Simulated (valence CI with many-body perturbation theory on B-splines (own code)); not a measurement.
Es35+: calculated level list

Calculated by configuration interaction combined with many-body perturbation theory (CI+MBPT): four valence electrons over a frozen Dirac-Fock core [Kr] 4d10 4f14, radial functions for each j: 9 s, 9 p, 8 d, 6 f, 3 g, 1 h, with the one-electron correlation potential Σ1, the two-electron term Σ2, the three-electron term Σ3, Breit, model QED; selected CI, second order for the rest, scaled by the run's own slope (own B-spline code, finite nucleus).

No measured spectrum was set against this ion. As an estimate, large intervals hold to a few tenths of a per cent, small ones and those within an open d or f shell to about a per cent. The list stops below the first excitations out of the core.

Levels 1 to 7 of 7, with energies above the lowest level, (5s^2 5p1/2^2) J=0. "Leading %" is the weight of the configuration and term that name the level; weights of strongly mixed levels are sums over their largest components and can fall short, so below about 35 % the name and the second component can differ from the true leading terms, or belong to a minority configuration. In the jj column 3d3/2^4 stands for four electrons in 3d with j = 3/2. Lifetimes count E1, E2, E3, M1 and M2 decay at the calculated energies, and are blank where another channel may lead or the interval is too uncertain; long ones can be off by a factor of two.

```json
{"No.": "1", "Configuration": "5s2 5p2", "Term": "3P", "J": "0", "E (cm⁻¹)": "0", "Leading %": "69", "Lifetime": "", "Second component": "31 % 5s2 5p2 1S", "Leading jj": "5s^2 5p1/2^2 (100 %)"}
{"No.": "2", "Configuration": "5s2 5p2", "Term": "3P", "J": "1", "E (cm⁻¹)": "906340", "Leading %": "100", "Lifetime": "118 ns", "Second component": "", "Leading jj": "5s^2 5p1/2 5p3/2 (100 %)"}
{"No.": "3", "Configuration": "5s2 5p2", "Term": "1D", "J": "2", "E (cm⁻¹)": "930130", "Leading %": "65", "Lifetime": "691 ns", "Second component": "35 % 5s2 5p2 3P", "Leading jj": "5s^2 5p1/2 5p3/2 (100 %)"}
{"No.": "4", "Configuration": "5s 5p3", "Term": "3P°", "J": "2", "E (cm⁻¹)": "1564300", "Leading %": "47", "Lifetime": "36.4 ps", "Second component": "27 % 5s 5p3 5S°", "Leading jj": "5s 5p1/2^2 5p3/2 (98 %)"}
{"No.": "5", "Configuration": "5s 5p3", "Term": "3D°", "J": "1", "E (cm⁻¹)": "1643200", "Leading %": "33", "Lifetime": "1.43 ps", "Second component": "28 % 5s 5p3 1P°", "Leading jj": "5s 5p1/2^2 5p3/2 (96 %)"}
{"No.": "6", "Configuration": "5s2 5p2", "Term": "3P", "J": "2", "E (cm⁻¹)": "1855500", "Leading %": "64", "Lifetime": "36.3 ns", "Second component": "35 % 5s2 5p2 1D", "Leading jj": "5s^2 5p3/2^2 (99 %)"}
{"No.": "7", "Configuration": "5s2 5p2", "Term": "1S", "J": "0", "E (cm⁻¹)": "1907600", "Leading %": "68", "Lifetime": "33.3 ns", "Second component": "31 % 5s2 5p2 3P", "Leading jj": "5s^2 5p3/2^2 (99 %)"}
```

The ionisation energy to 5s2 5p 2P°_1/2 of the next ion comes out as 1323.3 eV (NIST: 1310 ± 70 eV (theoretical)). All 7 levels together are meant to be complete up to 1921400 cm⁻¹.

Run time: the run behind this took 96 s on one thread of Arm Neoverse V1. The host was shared, so the time is rough.
